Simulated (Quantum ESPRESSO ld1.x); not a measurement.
Species: the californium ion Cf4+. Configuration: [Rn] 5f7.75 7p0.25 (fractional occupations, a model configuration). Calculated with ld1.x of Quantum ESPRESSO 7.5: Dirac Kohn-Sham, relativistic LDA (MacDonald-Vosko exchange, VWN5 correlation), spin-unpolarised, spherical densities, point nucleus; open shells fill j = l - 1/2 first.

Normalised radial functions P(r) = r R(r) (large component), r in bohr:

r	5d5/2	6p1/2	6d5/2
0.000821	0.0000	0.0142	0.0000
0.0009558	0.0000	0.0162	0.0000
0.001122	0.0000	0.0185	0.0000
0.001306	0.0000	0.0211	0.0000
0.001532	0.0001	0.0242	0.0000
0.001784	0.0001	0.0278	0.0000
0.002093	0.0002	0.0321	0.0001
0.002437	0.0003	0.0370	0.0001
0.00286	0.0004	0.0430	0.0001
0.003329	0.0006	0.0497	0.0002
0.003907	0.0010	0.0579	0.0003
0.004585	0.0015	0.0676	0.0005
0.005338	0.0024	0.0782	0.0008
0.006264	0.0036	0.0911	0.0012
0.007292	0.0055	0.1049	0.0018
0.008557	0.0084	0.1209	0.0028
0.009962	0.0125	0.1373	0.0042
0.01169	0.0189	0.1552	0.0063
0.01361	0.0276	0.1716	0.0093
0.01597	0.0409	0.1868	0.0137
0.01859	0.0586	0.1969	0.0197
0.02182	0.0843	0.2001	0.0283
0.0254	0.1172	0.1926	0.0393
0.02981	0.1624	0.1699	0.0545
0.03498	0.2195	0.1286	0.0736
0.04072	0.2844	0.0706	0.0953
0.04779	0.3606	-0.0083	0.1208
0.05563	0.4341	-0.0940	0.1452
0.06529	0.5002	-0.1828	0.1670
0.076	0.5361	-0.2481	0.1786
0.08919	0.5244	-0.2748	0.1738
0.1038	0.4467	-0.2419	0.1468
0.1218	0.2820	-0.1379	0.0905
0.1419	0.0507	0.0155	0.0120
0.1665	-0.2419	0.1973	-0.0861
0.1953	-0.5252	0.3399	-0.1793
0.2274	-0.7121	0.3802	-0.2375
0.2669	-0.7466	0.2833	-0.2407
0.3107	-0.5831	0.0677	-0.1751
0.3646	-0.2138	-0.2230	-0.0398
0.4244	0.2574	-0.4590	0.1232
0.4981	0.7622	-0.5558	0.2819
0.5799	1.1321	-0.4451	0.3702
0.6805	1.3180	-0.1316	0.3583
0.7922	1.2843	0.2674	0.2387
0.9296	1.0779	0.6671	0.0224
1.082	0.8023	0.9258	-0.2255
1.27	0.5149	1.0176	-0.4768
1.49	0.2872	0.9358	-0.6701
1.735	0.1435	0.7513	-0.7702
2.036	0.0588	0.5177	-0.7766
2.37	0.0211	0.3163	-0.6976
2.782	0.0058	0.1606	-0.5530
3.238	0.0014	0.0712	-0.3936
3.8	0.0002	0.0247	-0.2395
4.424	0.0000	0.0073	-0.1285
5.192	0.0000	0.0015	-0.0555
6.044	0.0000	0.0003	-0.0204
7.092	0.0000	0.0000	-0.0055
8.257	0.0000	0.0000	-0.0012
9.689	0.0000	0.0000	-0.0002

5d5/2: eigenvalue -169.48 eV, 2 radial nodes at r = 0.146, 0.392 bohr, <r> = 0.782 bohr, 90 % of the charge inside 1.13 bohr. 6p1/2: eigenvalue -78.251 eV, 4 radial nodes at r = 0.0471, 0.140, 0.323, 0.717 bohr, <r> = 1.40 bohr, 90 % of the charge inside 1.99 bohr. 6d5/2 (empty): eigenvalue -35.446 eV, 3 radial nodes at r = 0.145, 0.379, 0.943 bohr, <r> = 2.16 bohr, 90 % of the charge inside 3.14 bohr.

Cost: the run behind this took 1 s of wall time on one thread of Intel Xeon at 2.6 GHz. The host was shared, so the time is rough.
